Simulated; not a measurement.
Reaction (silylene formation by 1,1-elimination): `FCO[SiH2]Cl` → `OCF` + `[SiH]Cl`

Program: an electronic-structure code. Geometries: PBE0-D4/def2-TZVP. ΔE: electronic, gas phase. CCSD(T)/CBS adds triple-zeta CCSD(T) − MP2 to the extrapolated MP2 energy (def2 sets, frozen cores). This one scheme is used for every species. DFT in def2-TZVPP. One conformer a species, not always the lowest.

```tsv
level	ΔE (kcal/mol)
BHLYP	69.9
CCSD(T)/def2-TZVPP	68.6
```

(1) What does CCSD(T)/CBS give? (Estimate.)

(2) What do rigid-rotor, harmonic-oscillator terms from PBE0-D4/def2-TZVP frequencies (298.15 K, 1 bar) make of the CCSD(T)/CBS value? (An estimate is asked.)

Largest T1 diagnostic among the species: 0.013.

Answers

(1) The program gave: +69.9 kcal/mol. The listed levels differ from it by 0.0, -1.3 kcal/mol.

(2) Computed: ΔZPE = -1.3 kcal/mol, ΔH = +69.3 kcal/mol, ΔS = 161 J/(mol·K), ΔG = +57.8 kcal/mol. Modes under 50 cm⁻¹ make the entropy rough.

At CCSD(T), def2-SVP lies −4.6 kcal/mol from the extrapolated value and def2-TZVPP −1.3 kcal/mol. From BLYP to BHLYP (50 % exact exchange), in def2-TZVPP and without D4, ΔE moves by +10.3 kcal/mol.

CCSD(T)/CBS has its own doubt, a few kJ/mol and more with outer-core shells, so smaller differences from it don't rank the levels.

Wall-clock times of runs on species here (3 to 9 atoms): CCSD(T)/def2-SVP single point (3 runs), 0.55 to 3.3 s each; PBE0-D4/def2-TZVP vibrational analysis (3 runs), 11 s to 1.9 min each. They ran on 2 to 4 threads of Arm Neoverse V1 (where recorded). Some hosts were shared with other jobs. The program was a development build.
